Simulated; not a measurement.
Program: an electronic-structure code.

Input:

```yaml
crystal:
  periodic: [false, false, false]
  atoms:
    - { symbol: Sn, position_ang: [-0.103559, 0.002918, 0.138094] }
    - { symbol: O, position_ang: [-0.20895, 0.095195, 2.13896] }
    - { symbol: H, position_ang: [-0.938442, -0.468393, 2.43921] }
    - { symbol: H, position_ang: [1.462578, -0.315559, -0.459497] }
    - { symbol: O, position_ang: [-1.141934, 1.477908, -0.68686] }
    - { symbol: H, position_ang: [-1.96338, 1.099954, -1.037897] }
    - { symbol: O, position_ang: [-1.347821, -1.521381, -0.233885] }
    - { symbol: H, position_ang: [-0.88855, -2.340991, -0.462378] }
    - { symbol: S, position_ang: [1.377385, 2.63736, 1.222749] }
    - { symbol: H, position_ang: [2.474183, 2.025038, 1.727419] }
    - { symbol: H, position_ang: [0.046441, 0.102918, 0.138094] }
basis:
  gaussian: { orbitals: def2-SVP }
hamiltonian:
  xc: b3lyp
  dispersion: d4
neb:
  order_check: false
  images: 7
  f_tol: 0.03
  max_iterations: 3
  final_atoms:
    - { symbol: Sn, position_ang: [0.47020804, 0.43144595, -0.40306713] }
    - { symbol: O, position_ang: [-1.19440322, 0.06290313, 2.27258997] }
    - { symbol: H, position_ang: [-1.58220127, 0.56594717, 1.52444583] }
    - { symbol: H, position_ang: [0.81626851, 0.23037029, -2.07001068] }
    - { symbol: O, position_ang: [-1.34965071, 1.28038526, -0.1755015] }
    - { symbol: H, position_ang: [-1.95469962, 1.09639103, -0.90853863] }
    - { symbol: O, position_ang: [0.42552584, -1.34303273, 0.46311681] }
    - { symbol: H, position_ang: [-0.08613292, -1.19222494, 1.28733484] }
    - { symbol: S, position_ang: [1.86867861, 1.96530311, 0.86080507] }
    - { symbol: H, position_ang: [2.64348445, 0.9472341, 1.30870037] }
    - { symbol: H, position_ang: [-0.75397771, 0.74047764, 2.80532306] }
  initial_path: idpp
```

Run as:

```bash
$ dft run input.yaml --threads 4 --pin off --max-ram 5120MiB --backend cpu --events-out ev --progress --plain --runs-dir out
```

Question: What happens when this is run, and what is wrong with the input?

Answer: The last atom was typed 0.18 Å from the first. The program accepted the input, but its numbers aren't properties of this system. The run ended unconverged.

```
WARN: NEB end point (image 0): max|allowed force component| = 8.104e3 eV/Å (the criterion of neb.relax_end_points is 1.000e-2). That is over neb.f_tol: it is no minimum, so the barrier can be far off. Relax it first
NEB end point (image 8): max|allowed force component| = 1.649e-2 eV/Å (the criterion of neb.relax_end_points is 1.000e-2)
NEB iter   1: max|band force component| = 2.995e2 eV/Å  barrier→ = 0.0000 eV  barrier← = 1145.0597 eV  Δτ_max = 0.2000 Å  (417 SCF iters)
NEB iter   2: max|band force component| = 8.102e1 eV/Å  barrier→ = 0.0000 eV  barrier← = 1145.0597 eV  Δτ_max = 0.2000 Å  (271 SCF iters)
NEB iter   3: max|band force component| = 5.170e1 eV/Å  barrier→ = 0.0000 eV  barrier← = 1145.0597 eV  Δτ_max = 0.2000 Å  (251 SCF iters)
Error: NEB band did not converge after 3 iterations: max|band force component| = 5.17e1 eV/Å (threshold 3.0e-2); raise `neb.max_iterations` in a new run, which can start from the last band evaluated (`neb.initial_path`, with `crystal.atoms` and `neb.final_atoms` set to its first and last images), …
```

The B3LYP-D4/def2-SVP path search behind this (11 atoms in its input) lasted 45 s of wall time on 4 threads of Arm Neoverse V2, with a peak memory of 0.3 GiB. The host was shared, and the program was a development build.
